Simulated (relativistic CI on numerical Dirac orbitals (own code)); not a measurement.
Sensitivity of the levels of Lr68+ to α and to the nuclear radius

Computed by Dirac-Coulomb-Breit CI, orbitals from a KLI potential per configuration, derivatives by finite differences, unscaled Slater integrals, QED left out (own radial code, finite nucleus).

CI space (outside the closed core [Ar] 3d10): 4s2 4p5, 4s2 4p4 4d, 4s 4p6, 4s2 4p4 4f, 4s 4p5 4d, 4s 4p5 4f. Double excitations out of closed p, d and f shells are left out; levels of such configurations are missing from the list, as are those of other unlisted configurations, and high levels can miss mixing partners.

With x = (α/α₀)² − 1 an excitation energy changes as ω = ω₀ + qx; K = 2q/ω₀ is the relative enhancement. Terms are leading LS components, so labels can repeat. The field-shift factor is F = δν/δ⟨r²⟩ for the transition from the lowest level.

Lowest level 4s2 4p5 2P°_3/2.

| Level | ω₀ (cm⁻¹) | q (cm⁻¹) | K | F (GHz/fm²) |
| --- | --- | --- | --- | --- |
| 4s2 4p4 4d 4D_3/2 | 2090432 | 180000 | 0.172 | 191 |
| 4s2 4p4 4d 4D_5/2 | 2136662 | 190700 | 0.178 | 191 |
| 4s2 4p4 4d 4P_1/2 | 2142566 | 190400 | 0.178 | 157 |
| 4s2 4p4 4d 2F_7/2 | 2151193 | 178500 | 0.166 | 185 |
| 4s2 4p4 4d 2D_3/2 | 2270917 | 189800 | 0.167 | 194 |
| 4s2 4p4 4d 2F_7/2 | 2982085 | 1.107e+06 | 0.743 | 319 |
| 4s2 4p4 4d 4F_9/2 | 2991991 | 1.105e+06 | 0.739 | 317 |
| 4s2 4p4 4d 2P_1/2 | 3062618 | 1.129e+06 | 0.738 | 193 |
| 4s2 4p4 4d 2D_5/2 | 3171026 | 1.113e+06 | 0.702 | 335 |
| 4s2 4p4 4d 2P_3/2 | 3252563 | 1.129e+06 | 0.694 | 320 |
| 4s2 4p4 4d 2D_5/2 | 3297494 | 1.133e+06 | 0.687 | 301 |
| 4s2 4p5 2P°_1/2 | 4609663 | 7.128e+06 | 3.09 | -7380 |
| 4s2 4p4 4f 2F°_5/2 | 5465600 | 1.148e+06 | 0.42 | 402 |
| 4s2 4p4 4f 4D°_3/2 | 5491428 | 1.148e+06 | 0.418 | 412 |
| 4s2 4p4 4f 4F°_7/2 | 5511628 | 1.147e+06 | 0.416 | 484 |
| 4s2 4p4 4f 4D°_1/2 | 5522096 | 1.18e+06 | 0.427 | 401 |
| 4s2 4p4 4f 2G°_9/2 | 5524863 | 1.123e+06 | 0.407 | 560 |
| 4s2 4p4 4f 2F°_5/2 | 5652155 | 1.151e+06 | 0.407 | 513 |
| 4s2 4p4 4f 2G°_9/2 | 5764622 | 1.394e+06 | 0.484 | 560 |
| 4s2 4p4 4f 4G°_11/2 | 5776611 | 1.383e+06 | 0.479 | 612 |
| 4s2 4p4 4f 2D°_3/2 | 5819896 | 1.404e+06 | 0.483 | 526 |
| 4s2 4p4 4f 2F°_7/2 | 5850206 | 1.392e+06 | 0.476 | 572 |
| 4s2 4p4 4f 2D°_5/2 | 5881838 | 1.393e+06 | 0.474 | 566 |

At this charge energies of transitions that change n are usually good to better than 1 %, and those within a shell (Δn = 0) to a few per cent.
